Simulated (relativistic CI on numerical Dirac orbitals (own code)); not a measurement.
Line list: Electric-dipole lines, Og⁺

These numbers are calculated, not measured: Dirac-Coulomb-Breit CI, orbitals from a KLI potential per configuration, model QED (radiative potential, 1s self-energy scaled to tabulated hydrogen-like ionisation energies up to Z = 110 and extrapolated), valence Slater integrals scaled by 0.85, P86 correlation energy added to each configuration (own radial code, finite nucleus).

Configuration list (outside the closed core [Rn] 5f14 6d10): 7s2 7p5, 7s2 7p4 7d, 7s2 7p4 8s, 7s 7p6, 7s2 7p4 8p, 7s2 7p4 9s, 7s2 7p4 8d, 7s2 7p4 9p, 7s2 7p4 10s, 7s2 7p4 7f, 7s2 7p4 6f, 7s2 7p4 9d, 7s2 7p4 5g, 7s2 7p4 10p, 7s2 7p4 8f, 7s 7p5 7d, 7s2 7p3 7d2, 7s2 7p2 7d3, 7s2 7p2 7d2 8s, 7s2 7p2 7d2 8p, 7s2 7p2 7d2 9s, 7s2 7p2 7d2 8d, 7s2 7p3 6f2, 7s2 7p2 6f2 7d, 7s2 7p2 6f2 8s, 7s2 7p2 6f2 8p, 7s2 7p2 6f2 9s, 7s2 7p2 6f2 8d. Double excitations out of closed p, d and f shells are left out; levels of such configurations are missing from the list, as are those of other unlisted configurations, and high levels can miss mixing partners. These lack a partner that the ground configuration has and come out too high: 7s2 7p4 9p, 7s2 7p4 10s, 7s2 7p4 7f, 7s2 7p4 6f, 7s2 7p4 9d.

| λ vac (Å) | Lower | Upper | A (s⁻¹) | log gf | S velocity/length |
| --- | --- | --- | --- | --- | --- |
| 859.89 | 7s2 7p5 2P°_3/2 [1] | 7s2 7p4 9d 2D_5/2 [94] | 2.46e+09 | 0.21 | 0.58 |
| 953.16 | 7s2 7p5 2P°_3/2 [1] | 7s2 7p4 8d 2D_5/2 [48] | 2.30e+09 | 0.27 | 0.62 |
| 1158.9 | 7s2 7p5 2P°_3/2 [1] | 7s2 7p4 7d 2D_5/2 [22] | 1.88e+09 | 0.36 | 0.93 |
| 1222.9 | 7s2 7p5 2P°_3/2 [1] | 7s2 7p4 7d 2D_5/2 [18] | 2.07e+09 | 0.44 | 0.89 |
| 1250.5 | 7s2 7p5 2P°_3/2 [1] | 7s2 7p4 7d 2D_3/2 [14] | 2.23e+09 | 0.32 | 0.86 |
| 3102.5 | 7s2 7p4 8s 4P_5/2 [2] | 7s2 7p4 8p 4D°_7/2 [17] | 3.59e+08 | 0.62 | 0.79 |
| 3106.9 | 7s2 7p4 8s 4P_5/2 [2] | 7s2 7p4 8p 2D°_5/2 [16] | 2.11e+08 | 0.26 | 0.73 |
| 3231.3 | 7s2 7p4 8s 2S_1/2 [4] | 7s2 7p4 8p 2P°_3/2 [24] | 3.38e+08 | 0.33 | 0.75 |
| 3542.2 | 7s2 7p4 7d 4D_7/2 [7] | 7s2 7p4 6f 4F°_9/2 [27] | 3.46e+08 | 0.81 | 0.51 |
| 3583.8 | 7s2 7p4 8s 2P_3/2 [3] | 7s2 7p4 8p 2D°_5/2 [16] | 1.53e+08 | 0.25 | 0.75 |
| 4292.0 | 7s2 7p4 8s 4P_5/2 [2] | 7s2 7p4 8p 2D°_5/2 [10] | 8.80e+07 | 0.16 | 0.69 |
| 4430.0 | 7s2 7p4 8s 4P_5/2 [2] | 7s2 7p4 8p 4P°_3/2 [5] | 1.41e+08 | 0.22 | 0.67 |
| 5132.4 | 7s2 7p4 8p 4D°_7/2 [17] | 7s2 7p4 8d 4F_9/2 [35] | 1.38e+08 | 0.74 | 0.94 |
| 6490.0 | 7s2 7p4 6f 4F°_9/2 [27] | 7s2 7p4 5g 4G_11/2 [83] | 1.10e+08 | 0.92 | 0.79 |
| 6614.3 | 7s2 7p4 6f 4G°_11/2 [33] | 7s2 7p4 5g 4H_13/2 [86] | 1.20e+08 | 1.04 | 0.79 |
| 6945.1 | 7s2 7p4 6f 2G°_9/2 [39] | 7s2 7p4 5g 2H_11/2 [88] | 1.16e+08 | 1.00 | 0.75 |
| 7372.0 | 7s2 7p4 6f 2F°_7/2 [44] | 7s2 7p4 5g 2G_9/2 [87] | 1.13e+08 | 0.97 | 0.68 |
| 8692.9 | 7s2 7p4 8d 2F_7/2 [38] | 7s2 7p4 7f 2G°_9/2 [63] | 6.98e+07 | 0.90 | 0.53 |
| 8767.6 | 7s2 7p4 8d 4D_7/2 [31] | 7s2 7p4 7f 4F°_9/2 [59] | 6.21e+07 | 0.85 | 0.60 |
| 8894.7 | 7s2 7p4 8d 4F_9/2 [35] | 7s2 7p4 7f 4G°_11/2 [60] | 7.85e+07 | 1.05 | 0.60 |

Terms are leading LS components. Brackets give the number of a level in order of energy, since labels repeat. The list gives strong lines, with weight on those to low levels, among the lowest 122 of 7551 levels, so that lines to higher ones, which can be the strongest, are missing, and without lines across small gaps between configurations, and without 69 lines that miss the measured interval by over 3.5 %, start from a term whose rates miss tabulated ones by over 60 %, have gauges far apart or, lacking measured levels, span too small a gap for the errors found; lines with a level outside our table were not tested and can miss by more. Levels whose partners in the same complex of configurations lie outside the list can be far off, and so can their lines. Rates are taken at the computed energies, electric ones in the length gauge. A velocity-to-length ratio far from 1 marks an uncertain rate.

Correlation outside the listed configurations is missing or only estimated: errors of thousands of cm⁻¹ between configurations and terms are usual at this charge. Rates and lifetimes follow the computed energies and can be off by large factors. The fine structure of a lone outer electron comes out too small, for d and f at times inverted, and misplaced configurations move strength between like terms.

LS names give the leading component of a level, which can be under half, so a name can repeat, a term be missing and a line seem to break the LS rules.

Run time: the calculation behind this took 15 s (wall time) on one thread of Intel Xeon Platinum 8375C (Ice Lake). The host was shared with other jobs.
